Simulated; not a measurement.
Ideal-gas functions of CHClGeNO (`O=C=[N][GeH][Cl]`) radical at 298.15 K and 1 bar, from a frequency run at PBE0-D4/def2-TZVP.

Molar mass 151.09 g/mol, point group C1 (symmetry number 1), electronic degeneracy 2, moments of inertia 108.462, 341.84, 440.973 u Å². Harmonic wavenumbers (cm⁻¹, unscaled): 36, 106, 193, 415, 501, 599, 639, 669, 683, 1445, 2058, 2356.

Use S(trans) = R[1.5 ln M + 2.5 ln T − 1.1517]; rotational temperatures θ = 24.2544 K / I; S(rot) = R[ln(√π/σ · √(T³/θAθBθC)) + 1.5]; for each mode x = 1.438777 ν̃/T, S = R[x/(eˣ − 1) − ln(1 − e⁻ˣ)] and H = RT x/(eˣ − 1); 1 cm⁻¹ = 0.0119627 kJ/mol; R = 8.31446 J/(mol·K).

**Question.** By hand: the entropy, in J/(mol·K).

**Answer.** Translation 171.4. Rotation: θ = 0.2236, 0.071, 0.055 K, giving 117.6. Vibration, mode by mode: 22.88, 13.98, 9.20, 3.80, 2.74, 1.89, 1.62, 1.44, 1.37, 0.06, 0.00, 0.00, in all 59.0. Electronic 5.8. Sum 353.8 J/(mol·K).

**Question.** By hand: H − E and G − E in kJ/mol, counted from the electronic energy.

**Answer.** Zero-point energy ½ × 9700 × 0.0119627 = 58.0; thermal vibration 8.5; translation, rotation and pV give 4 RT = 9.9. H − E = 76.4 kJ/mol, and G − E = 76.4 − 298.15 × 353.8/1000 = -29.1 kJ/mol.

Vibration gives 17 % of the entropy, 36.9 J/(mol·K) of it from the modes under 150 cm⁻¹: soft modes count most, and the harmonic formula is weakest for them. The sum counts one conformer and one mirror image; others add a mixing term.

Wall-clock times of runs on this molecule (6 atoms): PBE0-D4/def2-TZVP relaxation, 60 s; PBE0-D4/def2-TZVP vibrational analysis, 2 min. They ran on 4 threads (processor not recorded). The program was a development build.
